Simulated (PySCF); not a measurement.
Frontier orbitals and the lowest excitations

Compound: In(SbMe3)Cl3, C₃H₉Cl₃InSb.
Cartesian coordinates in Å at the PBE0-D3(BJ)/def2-SVP level; atoms count from 1:
```xyz
17
C3H9Cl3InSb angstrom
In     0.1802   -0.0126   -2.8315
Sb     0.0846   -0.0059    0.0244
C      1.1008    1.5416    1.0915
C     -1.9269    0.2285    0.6952
C      0.7174   -1.7608    1.0659
H      0.9233    1.4298    2.1700
H      0.7238    2.5147    0.7487
H      2.1768    1.4787    0.8806
H     -2.3200    1.1687    0.2851
H     -2.5250   -0.6075    0.3082
H     -1.9632    0.2453    1.7929
H      0.1575   -2.6213    0.6751
H      1.7895   -1.9195    0.8876
H      0.5294   -1.6461    2.1423
Cl     2.4161   -0.0141   -3.5527
Cl    -1.0430    1.9827   -3.1606
Cl    -1.0496   -2.0027   -3.1625
```

Method: PySCF 2.14.0, density-fitted response routines, TDDFT wB97X-D/def2-SVPD, vertical, gas phase, core orbitals frozen in the response, def2 core potentials past Kr. Spin–orbit coupling is left out. The geometry optimisation had not met its thresholds, so the values belong to a structure short of the stationary point.

Kohn–Sham orbitals with the atoms that hold most of them (Löwdin shares over 4%, at most four atoms; ? is withheld):

```json
{"orbital": "LUMO+2", "ε (eV)": "0.86", "atoms": "Sb2 32%, In1 14%, C5 12%, C3 10%"}
{"orbital": "LUMO+1", "ε (eV)": "0.80", "atoms": "Sb2 33%, In1 15%, C4 12%, C3 8%"}
{"orbital": "LUMO", "ε (eV)": "-0.18", "atoms": "?"}
{"orbital": "HOMO", "ε (eV)": "-9.63", "atoms": "?"}
{"orbital": "HOMO-1", "ε (eV)": "-10.34", "atoms": "Cl16 40%, Cl17 39%, Cl15 21%"}
{"orbital": "HOMO-2", "ε (eV)": "-10.45", "atoms": "Cl15 43%, Cl16 26%, Cl17 25%, In1 6%"}
{"orbital": "HOMO-3", "ε (eV)": "-10.46", "atoms": "Cl17 34%, Cl16 33%, Cl15 27%, In1 6%"}
```

(1) Give the leading atoms of the HOMO.

(2) Which atoms hold the LUMO, and with what shares?

(3) How does S1 compare with the orbital gap of 9.45 eV?

(4) One configuration dominates each of S1, S2 and S7. Which, and how do the shares of the two leading atoms of either orbital change from the occupied to the empty one?

Answers

(1) Sb2 (bonded to 3 C and In) 28%; Cl17 (bonded to In) 16%; Cl16 (bonded to In) 16%; Cl15 (bonded to In) 11%. By element: chlorine 42%, antimony 28%.

(2) In1 (bonded to 3 Cl and Sb) 31%; Cl15 (bonded to In) 17%; Cl16 (bonded to In) 16%; Cl17 (bonded to In) 16%. By element: chlorine 48%, indium 31%.

(3) S1 is at 5.55 eV (f = 0.341), 3.91 eV below the gap, made of HOMO→LUMO (93%). Without the coupling terms of the response equations the lowest excitation would equal the gap.

(4) 
- S1 (5.55 eV, f 0.341), HOMO→LUMO (93%): Sb2 28% → at most 16%, Cl17 16% → 16%, In1 at most 11% → 31%, Cl15 11% → 17%
- S2 (5.75 eV, f 0.0001), HOMO-1→LUMO (92%): Cl16 40% → 16%, Cl17 39% → 16%, In1 at most 1% → 31%, Cl15 21% → 17%
- S7 (6.43 eV, f 0.097), HOMO→LUMO+1 (86%): Sb2 28% → 33%, Cl17 16% → at most 8%, In1 at most 11% → 15%

Löwdin shares depend on the basis, the more so with diffuse functions.

The run took 1.9 min wall (grids of density and orbitals included) on one thread, AMD EPYC 7R43 (x86_64), shared host with 256 logical CPUs at a one-minute load of 82, and the process peaked at 1.6 GiB of memory.
